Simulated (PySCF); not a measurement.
## Mayer bond orders and bond lengths

C4H11GaGeO.
Numbering: `[GeH3:1][O:2][Ga:3]1[CH2:4][CH2:5][CH2:6][CH2:7]1` (hydrogens: H8, H9, H10 on Ge1; H11, H12 on C4; H13, H14 on C5; H15, H16 on C6; H17, H18 on C7)

Cartesian coordinates in Å at the PBE0-D3(BJ)/def2-SVP level; atoms count from 1:
```
atom  x, y, z in Å
Ge1    3.6832    0.2803   -0.0541
O2     2.2429   -0.6165    0.4577
Ga3    0.4944   -0.3578    0.2291
C4    -0.5373    1.0455   -0.7172
C5    -1.9261    0.3881   -0.7093
C6    -2.1797   -0.4008    0.5922
C7    -1.0505   -1.4012    0.8829
H8     4.6612    0.3051    1.1343
H9     3.2918    1.7207   -0.4560
H10    4.3169   -0.4454   -1.2576
H11   -0.5320    1.9716   -0.1150
H12   -0.1887    1.3168   -1.7240
H13   -2.7315    1.1273   -0.8582
H14   -1.9982   -0.3148   -1.5594
H15   -2.2487    0.3204    1.4272
H16   -3.1632   -0.8976    0.5389
H17   -1.0055   -1.7203    1.9337
H18   -1.1603   -2.3149    0.2722
```

Bond orders from the PBE0/pcSseg-1 density (PySCF). The structure is a single PBE0-D3(BJ)/def2-SVP conformer in the gas phase; no vibrational or solvent corrections. The calculation is non-relativistic, for gallium and germanium too.

Problem. How far do the computed orders between heavy atoms stray from the drawn ones?

Solution. The largest departure is 0.184, at Ge1–O2 (drawn single, 0.816). Drawn single, order below 0.88: Ge1–O2 (0.816), O2–Ga3 (0.826) and Ga3–C4 (0.873).

Problem. Set the Mayer orders of the bonds beside their lengths.

Solution. 
```csv
bond,drawn as,length (Å),Mayer order
Ge1–O2,single,1.772,0.816
O2–Ga3,single,1.782,0.826
Ga3–C4,single,1.982,0.873
C4–C5,single,1.537,0.999
C5–C6,single,1.543,1.020
C6–C7,single,1.536,1.000
C7–Ga3,single,1.976,0.885
Ge1–H8,single,1.539,0.934
Ge1–H9,single,1.546,0.931
Ge1–H10,single,1.542,0.928
C4–H11,single,1.105,0.933
C4–H12,single,1.099,0.949
C5–H13,single,1.103,0.952
C5–H14,single,1.105,0.950
C6–H15,single,1.105,0.950
C6–H16,single,1.103,0.952
C7–H17,single,1.099,0.947
C7–H18,single,1.104,0.930
```

Bonds between the same two heavy elements. C–Ga: all 2 within 0.02 of one another (0.873 to 0.885). C–C: lowest C4–C5 and C6–C7 (0.999, 1.537 Å), highest C5–C6 (1.020, 1.543 Å); in 2 of the 3 pairs the longer bond (by over 0.003 Å) has the higher order (by 0.02 or more). Bonds named together lie within 0.004.

Problem. Sum the orders of all bonds at each heavy atom with more than one neighbour and set the sums beside the valence in the SMILES.

Solution. Ge1 3.609 (drawn 4), O2 1.642 (drawn 2), Ga3 2.584 (drawn 3), C4 3.754 (drawn 4), C5 3.921 (drawn 4), C6 3.922 (drawn 4), C7 3.762 (drawn 4). Orders between atoms that aren't bonded are not in these sums.

The Mayer order sums products of elements of PS (density times overlap matrix) between the two atoms' basis functions, so it depends on the basis set.

These values come from a run that also computed NMR shieldings. Time: 65 s (with the writing of density and orbital grids); peak memory 1.2 GiB. Hardware: Arm Neoverse V1, one thread, on a shared host.
